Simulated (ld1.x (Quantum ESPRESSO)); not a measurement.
**Pseudopotential generation for Am (Z = 95): TM, LDA (PZ), scalar-relativistic.**

americium (Am), norm-conserving Troullier–Martins (Kleinman–Bylander form), made with ld1.x (Quantum ESPRESSO) 7.5 (LDA (PZ), scalar-relativistic). Core [Xe] 4f14 5d10, reference 5f7 6s2 6p6 6d1 7s1 7p0. Waves: 6s (bound): rc 1.55 bohr; 6p (bound): rc 1.70 bohr; 6d (bound): rc 2.90 bohr; 5f (bound): rc 1.45 bohr. Local part: all-electron potential smoothed inside 2.75 bohr (lloc = -1). Core correction: none.

Occupied shells without a wave of their own: 7s. They enter only through the test configuration that unscreens the potential.

All-electron outer shells of the reference configuration (LDA (PZ), scalar-relativistic, ld1.x):

```tsv
shell	level (eV)	outermost node (bohr)	outermost maximum (bohr)
5p	-232.35	0.39	0.67
5d	-110.78	0.41	0.75
6s	-50.59	0.73	1.26
6p	-22.58	0.83	1.52
7s	-3.95	1.66	3.43
5f	-2.25	0.41	0.96
6d	-1.17	1.01	2.51
7p	-1.03	2.16	5.25
```

Task: Does this generation succeed?

Result: No. ld1.x (Quantum ESPRESSO) 7.5 stopped with "run_pseudo: Errors in PS-KS equation": the pseudo-atom solver did not find the valence states with the expected number of nodes, which is the usual sign of a ghost state. Before that it printed "Warning: n=2, l=0 expected 1 nodes, found 2".

Timing: the run behind this lasted 1.2 s of wall time on one thread (processor not recorded).
